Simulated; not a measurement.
`BC(F)([SiH3])[SiH3]` + NH₃ → `NC(F)([SiH3])[SiH3]` + BH₃  (substitution at a C–B bond)

Program: an electronic-structure code. Geometries: PBE0-D4/def2-TZVP. ΔE: electronic, gas phase. CBS: MP2 limit from def2 TZ/QZ plus the TZ coupled-cluster correction, frozen cores. This one scheme is used for every species. DFT in def2-TZVPP. One conformer a species, not always the lowest.

CCSD(T)/CBS gives +20.7 kcal/mol.

(1) Another level gave +20.4 kcal/mol. Which?
A. MP2/def2-TZVPP
B. r2SCAN-D4/def2-TZVPP
C. B2PLYP/def2-TZVPP
D. HF/def2-TZVPP

Largest T1 diagnostic among the species: 0.014.

Results:

(1) A. MP2/def2-TZVPP 20.4, B2PLYP 19.4, r2SCAN-D4 21.4, HF/def2-TZVPP 16.5 kcal/mol.

In def2-TZVPP, CCSD(T) changes the Hartree–Fock value by +3.5 kcal/mol (the triples alone add +0.3 kcal/mol) and MP2 changes it by +3.9 kcal/mol.

CCSD(T)/CBS has its own doubt, a few kJ/mol and more with outer-core shells, so smaller differences from it don't rank the levels.

Wall-clock times of runs on species here: CCSD(T)/def2-TZVPP single point (4 runs), 0.85 s to 3.1 min each. They ran on 2 to 4 threads of various AMD EPYC, Arm Neoverse and Intel Xeon processors (where recorded). Some shared hosts; development build.
